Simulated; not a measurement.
Results of a calculation; reference values are marked as such.
Q: Neutral oganesson, [Rn] 5f14 6d10 7s2 7p6. Level of theory: non-relativistic Kohn-Sham, LDA (Slater exchange, Perdew-Wang correlation), spin-polarised, spherical densities, point nucleus (a radial shooting solver on a logarithmic mesh with Libxc functionals). Every spin shell is full or empty, so the densities are truly spherical. Functionals are evaluated on that one density, not self-consistently. Rank these orbital-free kinetic functionals by their error against the exact value of the orbitals, and give that value: Thomas-Fermi, von Weizsacker, TF + vW/9, TF + vW/5, LC94, revAPBEK, Perdew 92, Pearson, LKT, DePristo-Kress.

A: Exact: 46306.8 hartree. From best to worst, with 100 (|E| - |E exact|)/|E exact| (equal figures are ties): LC94 +0.03, revAPBEK +0.15, DePristo-Kress -0.22, Perdew 92 -0.62, TF + vW/9 -0.63, Pearson -0.74, TF + vW/5 +2.13, Thomas-Fermi -4.08, LKT +13.74, von Weizsacker -68.96.

Timing: the run behind this needed 0.28 s on one thread (processor not recorded).
